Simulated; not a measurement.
The numbers below are computed, except where a source is named.
Fr27+, configuration [Ar] 3d10 4s2 4p5 4d10 4f14 5d1 (not the ground configuration). Level of theory: scalar-relativistic Kohn-Sham, PBE, spin-polarised, spherical densities, finite nucleus; open shells are filled with parallel spins first (spin-orbit coupling, left out, can overturn this in heavy ions); Fermi nuclear charge, rms radius 5.6951 fm (a radial shooting solver on a logarithmic mesh with Libxc functionals).

Normalised radial functions P(r) = r R(r), r in bohr:

```
   r/bohr * 4d down, o 4f up (the largest magnitude, 1.82, reaches the edge; | marks zero, & curves that meet)
 0.001663                             &
 0.001905                             &
 0.002183                             &
 0.002481                             &
 0.002842                             &
  0.00323                             &
 0.003701                             &
 0.004207                             &
 0.004819                             &
 0.005477                             &
 0.006275                             &
  0.00719                             &
 0.008171                             &
 0.009362                             &
  0.01064                             &
  0.01219                             &
  0.01385                             o*
  0.01587                             o*
  0.01804                             o*
  0.02067                             o *
  0.02368                             o *
  0.02691                             o  *
  0.03083                             o   *
  0.03505                             o    *
  0.04015                             |o     *
  0.04563                             |o      *
  0.05228                             |o        *
  0.05942                             | o         *
  0.06808                             | o           *
  0.07799                             |  o           *
  0.08864                             |    o          *
   0.1016                             |     o         *
   0.1154                             |        o     *
   0.1322                             |          o*
   0.1503                             |      *      o
   0.1722                             |*               o
   0.1957                       *     |                   o
   0.2242                *            |                     o
   0.2569         *                   |                       o
    0.292    *                        |                        o
   0.3345  *                          |                        o
   0.3802  *                          |                       o
   0.4356     *                       |                    o
    0.495         *                   |                 o
   0.5672              *              |             o
   0.6446                   *         |         o
   0.7385                       *     |      o
   0.8461                          *  |   o
   0.9616                            *| o
    1.102                            *|o
    1.252                             &
    1.435                             &
     1.63                             &
    1.868                             &
    2.123                             &
    2.432                             &
```

4d down: eigenvalue -1268.0 eV, 1 radial node at r = 0.176 bohr, <r> = 0.381 bohr, 90 % of the charge inside 0.561 bohr. 4f up: eigenvalue -957.42 eV, 0 radial nodes, <r> = 0.374 bohr, 90 % of the charge inside 0.575 bohr.

The calculation behind this needed 0.33 s of wall time on one thread (processor not recorded).
